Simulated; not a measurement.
Values are calculated unless marked as measured or tabulated.
Effect of the nuclear size on neutral oganesson, [Rn] 5f14 6d10 7s2 7p6. Level of theory: Dirac Kohn-Sham, exchange-only LDA, spin-unpolarised, spherical densities, finite nucleus; Fermi nuclear charge, rms radius 6.14 fm (a radial shooting solver on a logarithmic mesh with Libxc functionals). The rms radius is varied about that value; shifts are against it.

| rms radius (fm) | total energy shift (eV) | density at nucleus (e/bohr^3) | 1s1/2 shift (meV) | 2s1/2 shift (meV) | 6s1/2 shift (meV) | 6p1/2 shift (meV) | 7s1/2 shift (meV) | 7p1/2 shift (meV) | 7p3/2 shift (meV) |
|---|---|---|---|---|---|---|---|---|---|
| 5.2763 | -1330 | 7.138e+07 | -454000 | -105000 | -609 | -118 | -106 | -14.2 | 3.66 |
| 5.853 | -434 | 6.387e+07 | -149000 | -34200 | -199 | -38.8 | -34.6 | -4.67 | 1.20 |
| 6.1352 | 0 | 6.072e+07 | 0.000 | 0.000 | 0.000 | 0.000 | 0.000 | 0.000 | 0.000 |
| 6.5401 | 621 | 5.67e+07 | 213000 | 48900 | 284 | 55.6 | 49.3 | 6.70 | -1.72 |
| 7.0616 | 1420 | 5.221e+07 | 486000 | 111000 | 648 | 127 | 112 | 15.3 | -3.94 |

Slopes of the eigenvalues against <r^2> in GHz/fm^2, as finite differences over the two radii next to the reference (eigenvalue slopes, not the field-shift constants of lines): 1s1/2 1.03e+07, 2s1/2 2360000, 6s1/2 13700, 6p1/2 2680, 7s1/2 2380, 7p1/2 323, 7p3/2 -83.0.

Timing: 5 timed runs behind this took 0.24 s of wall time each, on one thread (processor not recorded).
